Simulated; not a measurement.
Several starts with the same atoms were relaxed. H3O3Si, drawn as O[Si](O)O. Multiplicity 2 throughout.

Start A:

```xyz
7

O     -0.8149    -1.0699    -0.7063
Si    -0.1058    -0.2762     0.5310
O     -0.1896     1.3165     0.1160
O      1.4186    -0.8134     0.6897
H     -1.4879    -0.6173    -1.2107
H     -0.9441     1.8374     0.3757
H      2.1236    -0.3770     0.2047
```
Charge 0, spin multiplicity 2.

Method: PBE0/def2-TZVP, unrestricted as run.

```csv
,start,first stationary point,final structure,"point group; torsions O1-Si2-O3-H6, O1-Si2-O4-H7 (°)",ΔE (kcal/mol)
A,"torsions set: O1-Si2-O3-H6 = 90 deg, O1-Si2-O4-H7 = 90 deg",minimum,same bonds,"C1; 170, 10",0.3
B,flat 2D drawing taken as the geometry,"first-order saddle (Cs; mode on Si/O/H; against the end: O–Si 1.63/1.66/1.68 against 1.64 Å; sorted bond angles differing by up to 59°, perhaps another electronic state)",same bonds,"C3; -61, -178",0.0
C,"torsions set: O1-Si2-O3-H6 = 120 deg, O1-Si2-O4-H7 = 120 deg",minimum,same bonds,"C3; 61, 178",0.0
D,"torsions set: O1-Si2-O3-H6 = 120 deg, O1-Si2-O4-H7 = -60 deg",minimum,same bonds,"C3; -179, -61",0.0
E,reference geometry (rough xTB geometry),minimum,same bonds,"C1; 170, 10",0.3
F,"torsions set: O1-Si2-O3-H6 = -60 deg, O1-Si2-O4-H7 = 60 deg",minimum,same bonds,"C1; -106, -39",0.3
G,"torsions set: O1-Si2-O3-H6 = 180 deg, O1-Si2-O4-H7 = 0 deg",minimum,same bonds,"C1; 170, 10",0.3
```

A symmetric start tends to keep its symmetry and may stop on a saddle point; such points were followed down their imaginary modes. ΔE is the electronic energy of the final structure above the lowest one found. Bonds are judged by distance (1.2 times the sum of covalent radii, 1.32 for bridging hydrogen, 1.5 where pieces are held stiffly; atoms across a flat four-ring of two O, N, S or halogen bridges, and doubly bridged s-block atoms, are not joined). An optimiser finds the nearest stationary point, so a lower structure may exist.
